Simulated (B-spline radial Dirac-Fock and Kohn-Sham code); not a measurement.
Calculated with a radial B-spline solver, using Dirac-Fock ΔSCF + Breit + QED. Correlation energy is missing from these numbers.

**Question.** An atom or ion in its tabulated ground configuration has these computed binding energies (the last is its least bound level). Which is it?

| level | binding energy (eV) |
| --- | --- |
| 1s | 16230.4 |
| 2s | 2345.0 |
| 2p3/2 | 2063.9 |
| 3s | 480.2 |
| 3p1/2 | 401.3 |
| 3p3/2 | 390.6 |
| 4p | 119.6 |

**Answer.** Sr⁷⁺: Z = 38 with 31 electrons, [Ar] 3d10 4s2 4p1. The hydrogen-like estimate √(E/Ry) = 34.5 for the K level lies 3.5 below Z; the outermost level, at 119.6 eV, fixes the charge.

**Question.** An atom or ion in its tabulated ground configuration has these computed binding energies (the last is its least bound level). Which is it?

```
level  binding energy (eV)
   L2               4994.6
   M1               1375.3
   M4                948.8
   M5                938.2
   N2                444.5
   N3                432.3
 N4,5                353.2
```

**Answer.** Te¹⁵⁺: Z = 52 with 37 electrons, [Kr] 4d1.

**Question.** An atom or ion in its tabulated ground configuration has these computed binding energies (the last is its least bound level). Which is it?

```csv
level,binding energy (eV)
1s,147782.7
2s,35623.3
2p1/2,34811.1
2p3/2,29172.7
3s,14457.3
```

**Answer.** Es⁸⁷⁺: Z = 99 with 12 electrons, [Ne] 3s2. The hydrogen-like estimate √(E/Ry) = 104.2 for the K level lies 5.2 above Z (screening lowers it, relativity raises it); the outermost level, at 14457.3 eV, fixes the charge.

**Question.** An atom or ion in its tabulated ground configuration has these computed binding energies (the last is its least bound level). Which is it?

```csv
level,binding energy (eV)
2s,30802.0
2p3/2,23068.1
3p3/2,6578.7
4p3/2,2215.0
4d3/2,1884.8
5s,1172.8
5d,789.0
```

**Answer.** Lr²⁶⁺: Z = 103 with 77 electrons, [Xe] 4f14 5d9.
